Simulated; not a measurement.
Ag(CO)(CN) (AgC2NO). Total charge 0; singlet. Geometry relaxed at PBE0-D4/def2-SVP.

```xyz
5

Ag   -0.0029    0.0006    0.0037
C     0.0168    1.3358    1.5406
O     0.0299    2.0744    2.3884
C    -0.0180   -1.3246   -1.5262
N    -0.0258   -2.0862   -2.4064
```

In the def2 sets Ag takes a core potential; there is no spin–orbit coupling.

(1) Estimate the harmonic wavenumbers at RKS PBE0-D4/def2-SVP (unscaled). Is this a minimum?

Results:

(1) 58, 58, 236, 236, 311, 331, 331, 424, 2301, 2307 cm⁻¹. Yes, no mode is imaginary beyond noise. Zero-point energy 39.4 kJ/mol. Hardware: 2 threads of AMD EPYC 9R45 on a shared host. Wall time 21 s.
